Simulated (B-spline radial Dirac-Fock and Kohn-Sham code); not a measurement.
# X-ray scattering factor of Sg⁸⁸⁺

System: seaborgium as Sg⁸⁸⁺ in the configuration 1s2 2s2 2p6 3s2 3p6 (predicted ground configuration).

The computed values come from a radial B-spline solver: relativistic Hartree-Fock (Dirac-Fock) wave functions, averaged over the configuration. f₀ is the Fourier transform of the spherical electron density, S the Waller-Hartree incoherent function, and s = sin θ/λ.

| s (Å⁻¹) | f₀ | S |
| --- | --- | --- |
| 0 | 18.000 | 0.000 |
| 0.05 | 17.997 | 0.003 |
| 0.1 | 17.989 | 0.012 |
| 0.15 | 17.976 | 0.027 |
| 0.2 | 17.958 | 0.048 |
| 0.25 | 17.934 | 0.076 |
| 0.3 | 17.906 | 0.108 |
| 0.35 | 17.872 | 0.147 |
| 0.4 | 17.833 | 0.192 |
| 0.45 | 17.789 | 0.242 |
| 0.5 | 17.740 | 0.297 |
| 0.6 | 17.628 | 0.424 |
| 0.7 | 17.496 | 0.571 |
| 0.8 | 17.347 | 0.737 |
| 0.9 | 17.180 | 0.920 |
| 1 | 16.997 | 1.119 |
| 1.1 | 16.798 | 1.332 |
| 1.2 | 16.584 | 1.557 |
| 1.4 | 16.118 | 2.037 |
| 1.6 | 15.608 | 2.547 |
| 1.8 | 15.063 | 3.074 |
| 2 | 14.494 | 3.608 |
| 2.5 | 13.022 | 4.918 |
| 3 | 11.583 | 6.136 |
| 3.5 | 10.275 | 7.229 |
| 4 | 9.150 | 8.197 |
| 5 | 7.485 | 9.780 |
| 6 | 6.436 | 10.965 |

f₀ starts at the number of electrons, 18, and has fallen to half at s ≈ 4.09 Å⁻¹. The sum of ⟨r²⟩ over the electrons is 0.1427 bohr².
